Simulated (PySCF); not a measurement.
Compound: Ga(OMe2)Et3, C₈H₂₁GaO.
SMILES: `C[CH2][Ga]([CH2]C)([CH2]C)<-[O](C)C`

The closed-shell ground state was solved at several levels (PySCF, density fitting, gas phase). The structure is a single PBE0-D3(BJ)/def2-SVP conformer in the gas phase; no vibrational or solvent corrections. The calculation is non-relativistic and has no spin–orbit coupling, an omission that weighs most on gallium.

```csv
level,basis functions,HOMO (eV),LUMO (eV),gap (eV),dipole (D)
PBE0/def2-SVPD,389,-6.35,0.17,6.52,3.68
PBE/pcSseg-1 (pcSseg-2 on Ga),321,-5.12,-0.05,5.07,3.67
B3LYP/pcSseg-1 (pcSseg-2 on Ga),321,-6.10,0.51,6.61,3.82
```

(1) Estimate the row for PBE0/pcSseg-1 (pcSseg-2 on Ga), a basis of 321 functions; the other rows only guide the guess.

(2) Over all these levels, which gives the widest orbital gap and which the narrowest?

(3) In the pcSseg-1 (pcSseg-2 on Ga) basis, how does the gap go with the fixed share of exact exchange?

(4) How far do the dipole and the HOMO energy spread over the levels?

## Answers

(1) HOMO -6.32 eV, LUMO 0.82 eV, gap 7.14 eV, dipole 3.79 D.

(2) PBE0/pcSseg-1 (pcSseg-2 on Ga) (global hybrid, 25 % exact exchange) has the widest, 7.14 eV, and PBE/pcSseg-1 (pcSseg-2 on Ga) (GGA) the narrowest, 5.07 eV. The two share the basis. From the narrowest to the widest the HOMO moves by -1.20 eV and the LUMO by +0.87 eV.

(3) PBE (0 %) 5.07 eV; B3LYP (20 %) 6.61 eV; PBE0 (25 %) 7.14 eV. Each rise in the share widens the gap here.

(4) The dipole runs from 3.67 to 3.82 D (mean 3.74 D) and the HOMO from -6.35 to -5.12 eV.

Wall-clock times with 31 atoms in the input: B3LYP/pcSseg-1 Ga:pcSseg-2 NMR shielding, 51 s; PBE/pcSseg-1 Ga:pcSseg-2 NMR shielding, 58 s; PBE0/pcSseg-1 Ga:pcSseg-2 NMR shielding, 62 s; TDDFT PBE0/def2-SVPD, 1.8 min. They ran on 2 threads of Intel Xeon 6975P-C. This isn't a like-for-like benchmark. The hosts were shared, so the times are rough.
